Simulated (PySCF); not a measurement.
Identify the unknown among the candidates.

All candidates are C6H3F3O.

| technique | computed result |
| --- | --- |
| 13C NMR | chemical shifts (computed TMS as zero) by class: 184.6 (1 C), 176.5 (1 C), 123.6 (1 C), 112.9 (1 C), 81.2 (1 C), 35.4 (1 C) ppm [GIAO PBE0/pcSseg-1] |
| Rotational structure | rotational constants A, B, C: 2.905, 0.560, 0.471 GHz [GFN2-xTB] |
| Dipole | 2.08 D [PBE0/pcSseg-1] |
| 1H NMR | chemical shifts (computed TMS as zero) by class: 2.47 (3 H) ppm [GIAO PBE0/pcSseg-1] |
| NMR, other nuclei | isotropic shieldings of nuclei other than C and H, by class: -353 (1 O), 243 (1 F), 269 (1 F), 360 (1 F) ppm [GIAO PBE0/pcSseg-1] |

Electronic properties: PySCF, gas phase, density fitting. Levels stand in brackets. Isolated species at its GFN2-xTB geometry, gas phase. Each NMR value is the plain mean over a class of atoms that symmetry, rotation or inversion makes alike.

Task: Which candidate is it?
A. `C=C(C#CC(F)(F)F)C=O`
B. `CC(=O)C#CC(F)=C(F)F`
C. `O=C1CC=C1C(F)=C(F)F`
D. `FC(F)=C(F)c1ccco1`

Result: B. It is `CC(=O)C#CC(F)=C(F)F`. Numbering: `[CH3:1][C:2](=[O:3])[C:4]#[C:5][C:6]([F:7])=[C:8]([F:9])[F:10]`. Its formula, C6H3F3O, gives 4 degrees of unsaturation: 0 rings and 4 π bonds in the structure found. 6 carbons fall into 6 classes; from least to most shielded: ketone carbonyl carbon [C2] (184.6 ppm), =CF2 carbon [C8] (176.5 ppm), vinylic C–F carbon [C6] (123.6 ppm), alkyne carbon [C4] (112.9 ppm), alkyne carbon [C5] (81.2 ppm), methyl carbon next to a carbonyl [C1] (35.4 ppm). All hydrogens form one class (2.47 ppm): methyl hydrogen. The other shieldings belong to: -353 ppm, ketone oxygen [O3]; 243 ppm, vinyl fluorine [F10]; 269 ppm, vinyl fluorine [F9]; 360 ppm, vinyl fluorine [F7]. By its constants the optimised geometry is an asymmetric top.

The others, at the same levels:
- `FC(F)=C(F)c1ccco1` fails: its computed 13C shifts are 167.5 (1 C), 149.0 (1 C), 148.4 (1 C), 134.0 (1 C), 118.7 (1 C), 116.5 (1 C) ppm, 1H shifts are 7.62 (1 H), 6.94 (1 H), 6.84 (1 H) ppm and smallest rotational constant is 0.702 GHz (against 0.471 GHz).
- `O=C1CC=C1C(F)=C(F)F` fails: its computed 13C shifts are 184.1 (1 C), 169.9 (1 C), 159.5 (1 C), 147.4 (1 C), 131.1 (1 C), 52.3 (1 C) ppm, 1H shifts are 8.35 (1 H), 3.40 (2 H) ppm and rotational constant A is 2.278 GHz (against 2.905 GHz).
- `C=C(C#CC(F)(F)F)C=O` fails: its computed 13C shifts are 190.7 (1 C), 150.2 (1 C), 130.8 (1 C), 124.3 (1 C), 92.4 (1 C), 88.2 (1 C) ppm, 1H shifts are 9.70 (1 H), 7.48 (1 H), 6.78 (1 H) ppm and rotational constant A is 3.256 GHz (against 2.905 GHz).

Each candidate is one conformer, not necessarily the lowest. Dipoles, sizes and rotational constants follow the conformer. The torsions of the flexible species, by atom-mapped SMILES:
- `[F:1][C:2]([F:3])=[C:4]([F:5])[c:6]1[cH:7][cH:8][cH:9][o:10]1`: C2–C4–C6–C7 180°
- `[O:1]=[C:2]1[CH2:3][CH:4]=[C:5]1[C:6]([F:7])=[C:8]([F:9])[F:10]`: C4–C5–C6–F7 0°
- `[CH2:1]=[C:2]([C:3]#[C:4][C:5]([F:6])([F:7])[F:8])[CH:9]=[O:10]`: C1–C2–C9–O10 0°

Time and hardware: 6 timed runs behind this (inputs of 13 atoms) took 25 s to 1.8 min of wall time each (median 35 s), on one thread of Arm Neoverse V1 (where recorded). Some hosts were shared with other jobs, which can slow a run.
